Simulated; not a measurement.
Species: (E)-1,3,3,3-tetrafluoroprop-1-ene, C$_{3}$H$_{2}$F$_{4}$, charge 0, multiplicity 1. SMILES: F/C=C/C(F)(F)F

Atoms: F1, C2, C3, C4, F5, F6, F7, H8, H9. Bonds: F1-C2, C2-C3, C2-H8, C3-C4, C3-H9, C4-F5, C4-F6, C4-F7.

Optimised bond lengths (Å) and angles (degrees) at several levels: HF/def2-TZVP with the program; SVWN5/def2-TZVP with the program; PBE/def2-TZVP with the program; r2SCAN/def2-TZVP with the program; B3LYP-D3(BJ)/def2-TZVP with the program; PBE0/def2-TZVP with the program; wB97X-V/def2-TZVP with the program.

```csv
coordinate,HF/def2-TZVP,SVWN5/def2-TZVP,PBE/def2-TZVP,r2SCAN/def2-TZVP,B3LYP-D3(BJ)/def2-TZVP,PBE0/def2-TZVP,wB97X-V/def2-TZVP
F1-C2,1.311,1.321,1.343,1.334,1.336,1.326,1.334
C2-C3,1.306,1.321,1.330,…,1.320,1.319,1.319
C2-H8,1.071,1.096,1.091,…,1.081,1.083,1.085
C3-C4,1.491,1.473,1.491,…,1.488,1.486,1.492
C4-F5,1.318,1.342,1.363,…,1.351,1.341,1.346
C4-F7,1.316,1.341,1.359,…,1.348,1.339,1.345
F1-C2-C3,121.5,121.8,121.4,121.2,121.3,121.5,121.2
F1-C2-H8,113.0,113.6,112.9,112.9,112.9,113.1,113.0
C3-C2-H8,125.5,124.7,125.7,…,125.8,125.4,125.8
C2-C3-C4,122.0,121.0,122.0,…,121.9,121.7,121.4
C2-C3-H9,121.7,122.0,121.6,121.9,121.7,121.7,121.9
```

Problem. Complete the blanks.

Solution. 
- C2-C3, r2SCAN/def2-TZVP: 1.322
- C2-H8, r2SCAN/def2-TZVP: 1.084
- C3-C4, r2SCAN/def2-TZVP: 1.484
- C4-F5, r2SCAN/def2-TZVP: 1.350
- C4-F7, r2SCAN/def2-TZVP: 1.347
- C3-C2-H8, r2SCAN/def2-TZVP: 125.9
- C2-C3-C4, r2SCAN/def2-TZVP: 121.5
